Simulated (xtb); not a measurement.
C₂H₄N (SMILES [CH-]1CN1), charge -1, singlet, at a GFN2-xTB geometry; xtb with GFN1-xTB.

Here is a job for xtb.
```
$ xtb mol.xyz --gfn 1 --chrg -1 --ohess --json

# file mol.xyz
7

C     -0.16079522    -0.43123962     0.82496890
N     -0.04690199     0.84606507     0.03823031
C     -0.06119334    -0.43157791    -0.65959021
H      0.89857707     1.26186457     0.00389369
H     -0.96343833    -0.59326471    -1.26661453
H      0.87775281    -0.71036885     1.24431280
H      0.84735364    -0.70378134    -1.24147629
```

**Question.** Predict the main parts of the log of this xtb run.

**Answer.** 
```
   ID    Z sym.   atoms
    1    6 C      1, 3
    2    7 N      2
    3    1 H      4-7

           -------------------------------------------------
          |                Calculation Setup                |
           -------------------------------------------------

           -------------------------------------------------
          |                 G F N 1 - x T B                 |
           -------------------------------------------------

          ...................................................
          :                      SETUP                      :
          :.................................................:
          :  # basis functions                  20          :
          :  # atomic orbitals                  20          :
          :  # shells                           14          :
          :  # electrons                        18          :
          :  # halogen bonds                     0          :
          :  max. iterations                   250          :
          :  Hamiltonian                  GFN1-xTB          :
          :  restarted?                      false          :
          :  GBSA solvation                  false          :
          :  PC potential                    false          :
          :  electronic temp.          300.0000000     K    :
          :  accuracy                    1.0000000          :
          :  -> integral cutoff          0.2500000E+02      :
          :  -> integral neglect         0.1000000E-07      :
          :  -> SCF convergence          0.1000000E-05 Eh   :
          :  -> wf. convergence          0.2000000E-04 e    :
          :  Broyden damping             0.4000000          :
          :  net charge                         -1          :
          :  unpaired electrons                  0          :
          ...................................................

 iter      E             dE          RMSdq      gap      omega  full diag
   1     -9.7173281 -0.971733E+01  0.826E+00    5.62       0.0  T
   2     -9.7416049 -0.242768E-01  0.484E+00    5.16       1.0  T
   3     -9.7419077 -0.302710E-03  0.823E-01    5.11       1.0  T
   4     -9.7425397 -0.632087E-03  0.821E-02    5.20       1.0  T
   5     -9.7425655 -0.257442E-04  0.187E-02    5.17       2.0  T
   6     -9.7425659 -0.428506E-06  0.829E-03    5.17       4.6  T
   7     -9.7425662 -0.259164E-06  0.114E-03    5.17      33.1  T
   8     -9.7425662 -0.521707E-08  0.386E-05    5.17     978.2  T
   9     -9.7425662  0.353850E-11  0.325E-05    5.17    1164.3  T

   *** convergence criteria satisfied after 9 iterations ***

         :::::::::::::::::::::::::::::::::::::::::::::::::::::
         ::                     SUMMARY                     ::
         :::::::::::::::::::::::::::::::::::::::::::::::::::::
         :: total energy              -9.656087756532 Eh    ::
         :: gradient norm              0.029635115527 Eh/a0 ::
         :: HOMO-LUMO gap              5.168385990075 eV    ::
         ::.................................................::
         :: SCC energy                -9.742566184546 Eh    ::
         :: -> electrostatic           0.164398355027 Eh    ::
         :: repulsion energy           0.087812797495 Eh    ::
         :: dispersion energy         -0.001334369481 Eh    ::
         :: halogen bond corr.         0.000000000000 Eh    ::
         :: add. restraining           0.000000000000 Eh    ::
         :: total charge              -1.000000000000 e     ::
         :::::::::::::::::::::::::::::::::::::::::::::::::::::

      -----------------------------------------------------------
     |                   =====================                   |
     |                        A N C O P T                        |
     |                   =====================                   |
     |               Approximate Normal Coordinate               |
     |                Rational Function Optimizer                |
[...]
 * total energy  :    -9.6560878 Eh     change       -0.4872547E-11 Eh
 * total energy  :    -9.6574335 Eh     change       -0.1345696E-02 Eh
 * total energy  :    -9.6577173 Eh     change       -0.2838053E-03 Eh
 * total energy  :    -9.6578154 Eh     change       -0.9811666E-04 Eh
 * total energy  :    -9.6578251 Eh     change       -0.9753466E-05 Eh
 * total energy  :    -9.6578268 Eh     change       -0.1650704E-05 Eh
   *** GEOMETRY OPTIMIZATION CONVERGED AFTER 6 ITERATIONS ***
         :: total energy              -9.657826778971 Eh    ::
[...]
  17:  2.75  18:  1.81  19:  1.80  20:  1.70  21:  1.87
 IR intensities (km·mol⁻¹)
   1: 19.71   2: 12.80   3: 29.24   4: 35.88   5: 25.45   6: 11.36   7: 25.28   8: 14.85
   9: 21.27  10: 22.15  11: 29.49  12: 10.52  13: 10.14  14: 13.20  15: 28.48  16: 23.93
  17: 13.77  18:186.88  19:208.96  20:108.85  21: 72.31
 Raman intensities (Ä⁴*amu⁻¹)
   1:  0.00   2:  0.00   3:  0.00   4:  0.00   5:  0.00   6:  0.00   7:  0.00   8:  0.00
   9:  0.00  10:  0.00  11:  0.00  12:  0.00  13:  0.00  14:  0.00  15:  0.00  16:  0.00
  17:  0.00  18:  0.00  19:  0.00  20:  0.00  21:  0.00
 output can be read by thermo (or use thermo option).
 writing <g98.out> molden fake output.
 recommended (thermochemical) frequency scaling factor: 1.0
           -------------------------------------------------
          |             Thermodynamic Functions             |
           -------------------------------------------------

c1  symmetry found (for desy threshold:  0.10E+00) used in thermo

          ...................................................
          :                      SETUP                      :
          :.................................................:
          :  # frequencies                          15      :
          :  # imaginary freq.                       0      :
          :  linear?                             false      :
          :  only rotor calc.                    false      :
          :  symmetry                               c1      :
          :  rotational number                       1      :
          :  scaling factor                  1.0000000      :
          :  rotor cutoff                   50.0000000 cm⁻¹ :
          :  imag. cutoff                  -20.0000000 cm⁻¹ :
          :.................................................:

    mode    ω/cm⁻¹     T·S(HO)/kcal·mol⁻¹    T·S(FR)/kcal·mol⁻¹   T·S(vib)
   ------------------------------------------------------------------------
   ------------------------------------------------------------------------

   temp. (K)  partition function   enthalpy   heat capacity  entropy
                                   cal/mol     cal/K/mol   cal/K/mol   J/K/mol
 298.15  VIB   1.08                  218.362      3.491      0.890
         ROT  0.967E+04              888.752      2.981     21.217
         INT  0.105E+05             1107.114      6.471     22.107
         TR   0.264E+27             1481.254      4.968     37.120
         TOT                        2588.3682    11.4396    59.2267   247.8046

       T/K    H(0)-H(T)+PV         H(T)/Eh          T*S/Eh         G(T)/Eh
   ------------------------------------------------------------------------
    298.15    0.412483E-02    0.586441E-01    0.281405E-01    0.305036E-01
   ------------------------------------------------------------------------

         :::::::::::::::::::::::::::::::::::::::::::::::::::::
         ::                  THERMODYNAMIC                  ::
         :::::::::::::::::::::::::::::::::::::::::::::::::::::
         :: total free energy          -9.627323224017 Eh   ::
         ::.................................................::
         :: total energy               -9.657826778971 Eh   ::
         :: zero point energy           0.054519253254 Eh   ::
         :: G(RRHO) w/o ZPVE           -0.024015698299 Eh   ::
         :: G(RRHO) contrib.            0.030503554954 Eh   ::
         :::::::::::::::::::::::::::::::::::::::::::::::::::::

optimized geometry written to: xtbopt.xyz

           -------------------------------------------------
          | TOTAL ENERGY               -9.657826778971 Eh   |
          | TOTAL ENTHALPY             -9.599182698470 Eh   |
          | TOTAL FREE ENERGY          -9.627323224017 Eh   |
          | GRADIENT NORM               0.000570609495 Eh/α |
          | HOMO-LUMO GAP               5.148461198121 eV   |
           -------------------------------------------------

normal termination of xtb
```
